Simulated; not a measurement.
Results of a calculation; reference values are marked as such.
Correlation energies from several functionals, in hartree. Species: Li [He] 2s1; Gd46+ [Ar]; In3+ [Kr] 4d10; Mt4+ [Rn] 5f14 6d5. Code: a radial shooting solver on a logarithmic mesh with Libxc functionals. Model: non-relativistic Kohn-Sham, r2SCAN, spin-polarised, spherical densities, point nucleus; meta-GGA in the generalised Kohn-Sham scheme. Every spin shell is full or empty, so the densities are truly spherical. Functionals are evaluated on that one density, not self-consistently.

functional         Li     Gd46+     In3+     Mt4+
PW92         -0.15084   -2.2634  -4.5296  -11.601
PZ           -0.15021   -2.2705  -4.5274  -11.612
Chachiyo     -0.14769   -2.2486  -4.4711  -11.485
PBE         -0.051271  -0.89407  -2.5241  -7.0181
PBEsol      -0.064647   -1.0517  -2.8500  -7.7956
LYP         -0.053612  -0.94430  -2.3857  -5.9021
P86         -0.052489   -1.3441  -2.8514  -7.8370
PW91        -0.057393   -1.0580  -2.7283  -7.5052
OP (B88)    -0.062001  -0.95331  -2.3339  -5.8278
TPSS        -0.049348  -0.89942  -2.5259  -7.0106
revTPSS     -0.052365  -0.90844  -2.5531  -7.0543
SCAN        -0.045841  -0.89763  -2.4966  -7.0509
r2SCAN      -0.045885  -0.90582  -2.5096  -7.0492
Tao-Mo      -0.034685  -0.84438  -2.4388  -6.8955

Run times: 4 timed runs behind this needed 0.17 to 0.46 s of wall time each, on one thread (processor not recorded).
